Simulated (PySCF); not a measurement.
A GIAO shielding run with PySCF 2.14.0 with density-fitted response routines (density fitting, non-relativistic, gas phase) on SMILES N[SiH2]/C=C/[SiH2]OC, C3H11NOSi2:

```
$ OMP_NUM_THREADS=1 python probes_run.py task.json out

{"job": {"kind": "nmr", "xc": "PBE0", "basis": "pcSseg-1"}, "charge": 0, "multiplicity": 1}
C      3.275764     1.108539    -0.487308
O      3.031743    -0.153448     0.051104
Si     1.781503    -1.158229    -0.227841
C      0.139167    -0.318451     0.168289
C     -1.050703    -0.624593    -0.345214
Si    -2.667707     0.222917     0.109544
N     -3.733489    -0.121212    -1.202069
H      3.679369     1.019998    -1.499792
H      2.364647     1.711030    -0.527450
H      4.009507     1.611599     0.144787
H      1.747474    -1.603859    -1.628135
H      2.148417    -2.215010     0.705434
H      0.175497     0.489187     0.895302
H     -1.098115    -1.433709    -1.065238
H     -2.411030     1.654100     0.361492
H     -3.307458    -0.363777     1.290307
H     -3.401455     0.001024    -2.145431
H     -4.691889     0.180214    -1.138957
```

Hardware: 1 thread of an Intel Xeon Platinum 8259CL, shared host. The job also computes population analyses, field gradients.

Q: How large is the calculation?

A: 72 electrons, 188 basis functions and 1018 auxiliary functions.

Q: How long does it take, and how much memory does it need?

A: 36 s of wall time, with 14 SCF cycles and 5 response iterations; peak memory 0.84 GiB. Times on a shared host scatter by some tens of per cent.
